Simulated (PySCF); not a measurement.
Level of theory: PBE-D3(BJ)/def2-TZVP // B3LYP-D3(BJ)/def2-TZVP in PySCF. Gas-phase values, no solvent. One relaxed conformer stands for a flexible species; it need not be the lowest. Delta-SCF ions had no search for a lower state. Excitations are Tamm–Dancoff values on a coarser integration grid. The basis has no diffuse functions, so Rydberg states are missing or too high.

Reference species (SMILES): `OC1=COC1` (H–O–C–C torsion 0°) (neutral, multiplicity 1).

The HOMO–LUMO gap comes out as 4.32 eV, the T1 excitation (TDA) comes out as 3.88 eV and the LUMO is -0.25 eV. The vertical ionisation energy (Delta-SCF) comes out as 8.08 eV.

After one change: the HOMO–LUMO gap drops by 1.03 eV; the T1 excitation (TDA) decreases by 0.87 eV; the LUMO falls by 2.61 eV; the vertical ionisation energy (Delta-SCF) increases by 1.35 eV.

**Question.** Which change was made? The new species is one of these.
(A) `O/C=C1/CO1` (H–O–C–C torsion 0°)
(B) `O=CCC=O` (O–C–C–C torsion -70°, C–C–C–O torsion -126°)
(C) `O=C/C=C/O` (O–C–C–C torsion 0°, C–C–O–H torsion 0°)
(D) `C1=COCO1`

**Answer.** B, `O=CCC=O` (O–C–C–C torsion -70°, C–C–C–O torsion -126°)
